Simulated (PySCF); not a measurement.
Choosing a molecule for a target property.

Species are written as SMILES; each is one conformer at its optimised geometry, gas phase, non-relativistic unless stated; the electronic structure was computed with PySCF and density fitting.

The conformers computed, where there is a choice (atom-mapped SMILES and torsion angles):
- `[CH:1]#[C:2][CH2:3][CH2:4][CH3:5]`: C2–C3–C4–C5 180°
- `[CH3:1][C:2](=[O:3])[N:4]([CH3:5])[C:6]([CH3:7])=[O:8]`: C1–C2–N4–C5 1°, C2–N4–C6–C7 1°
- `[CH2:1]=[CH:2][C:3](=[CH2:4])[CH3:5]`: C1–C2–C3–C4 180°
- `[BH2:1][CH2:2][BH:3][CH3:4]`: B1–C2–B3–C4 -92°
- `[CH3:1][CH2:2][CH2:3][C:4](=[O:5])[N:6]([CH3:7])[CH3:8]`: C1–C2–C3–C4 180°, C2–C3–C4–O5 1°, C3–C4–N6–C7 176°
- `[F:1][CH2:2][c:3]1[cH:4][cH:5][c:6]([Cl:7])[cH:8][cH:9]1`: F1–C2–C3–C4 -1°

Question: Wanted: HOMO–LUMO gap between 8.4 eV and 9 eV (CAM-B3LYP/def2-SVPD) and dipole moment above 4 D (CAM-B3LYP/def2-SVPD), at PBE0-D3(BJ)/def2-SVP geometries. Which candidate meets both?
A. `[C-]#CC#CC#[O+]`
B. `F/C=C(\F)[SiH3]`
C. `C#CCCC`
D. `N#CN=C`
E. `C=CC(=C)C`
F. `C(=O)(C)N(C(C)=O)C`

Answer: D. Computed values:
| species | HOMO–LUMO gap | dipole moment |
| --- | --- | --- |
| [C-]#CC#CC#[O+] | 6.62 eV | 3.63 D |
| C=CC(=C)C | 8.21 eV | 0.27 D |
| N#CN=C | 8.51 eV | 4.67 D |
| C(=O)(C)N(C(C)=O)C | 9.63 eV | 3.06 D |
| F/C=C(\F)[SiH3] | 9.86 eV | 2.31 D |
| C#CCCC | 10.35 eV | 0.85 D |

Question: Wanted: vertical ionisation energy below 8.9 eV (ΔSCF CAM-B3LYP/def2-SVPD) and lowest triplet excitation (Tamm–Dancoff) below 5.3 eV (TDA CAM-B3LYP/def2-SVPD), at PBE0-D3(BJ)/def2-SVP geometries. Which candidate meets both?
A. `C=CC(=C)C` (C5H8)
B. `CCCC(=O)N(C)C` (C6H13NO)
C. `C#CCCC` (C5H8)
D. `CBCB` (C2H8B2)

Answer: A. Computed values:
```csv
species,vertical ionisation energy,lowest triplet excitation (Tamm–Dancoff)
C=CC(=C)C (C5H8),8.76 eV,3.21 eV
CCCC(=O)N(C)C (C6H13NO),8.96 eV,5.19 eV
C#CCCC (C5H8),10.09 eV,5.36 eV
CBCB (C2H8B2),11.10 eV,4.81 eV
```

Question: Wanted: static isotropic polarisability below 58 au (CAM-B3LYP/def2-SVPD) and electronic spatial extent ⟨r²⟩ about the centre of nuclear charge below 300 bohr² (CAM-B3LYP/def2-SVPD), at PBE0-D3(BJ)/def2-SVP geometries. Which candidate meets both?
A. `C#CCCC` (C5H8)
B. `C=NC#N` (C2H2N2)
C. `[C-]#CC#CC#[O+]` (C5O)
D. `CC(=O)N(C)C(C)=O` (C5H9NO2)
E. `FCC1=CC=C(Cl)C=C1` (C7H6ClF)
F. `BCBC` (C2H8B2)
G. `CN(C)C(=O)CCC` (C6H13NO)

Answer: B. Computed values:
```
                    species  static isotropic polarisability  electronic spatial extent ⟨r²⟩ about the centre of nuclear charge
            C=NC#N (C2H2N2)                          37.4 au                                                          253 bohr²
              BCBC (C2H8B2)                          54.6 au                                                          376 bohr²
              C#CCCC (C5H8)                          60.5 au                                                          596 bohr²
 CC(=O)N(C)C(C)=O (C5H9NO2)                          74.7 au                                                         1007 bohr²
      [C-]#CC#CC#[O+] (C5O)                          79.2 au                                                          754 bohr²
    CN(C)C(=O)CCC (C6H13NO)                          86.3 au                                                         1380 bohr²
FCC1=CC=C(Cl)C=C1 (C7H6ClF)                          95.4 au                                                         1750 bohr²
```

Question: Wanted: HOMO energy below -10 eV (CAM-B3LYP/def2-SVPD) and lowest singlet excitation above 3 eV (TDDFT CAM-B3LYP/def2-SVPD), at PBE0-D3(BJ)/def2-SVP geometries. Which candidate meets both?
A. `[C-]#CC#CC#[O+]` (C5O)
B. `C#CCCC` (C5H8)
C. `C=NC#N` (C2H2N2)
D. `BCBC` (C2H8B2)
E. `CC(=O)N(C)C(C)=O` (C5H9NO2)

Answer: D. Computed values:
```
                   species  HOMO energy  lowest singlet excitation
             BCBC (C2H8B2)    -10.15 eV                    5.42 eV
           C=NC#N (C2H2N2)     -9.94 eV                    4.17 eV
     [C-]#CC#CC#[O+] (C5O)     -9.54 eV                    2.54 eV
CC(=O)N(C)C(C)=O (C5H9NO2)     -9.29 eV                    5.15 eV
             C#CCCC (C5H8)     -9.02 eV                    6.52 eV
```

Timing: 9 timed runs behind this (TDDFT CAM-B3LYP/def2-SVPD; inputs of 6 to 21 atoms) took 17 s to 4 min of wall time each (median 40 s), on one thread of AMD EPYC 9R14 or Arm Neoverse V1 (where recorded). Some hosts were shared with other jobs.
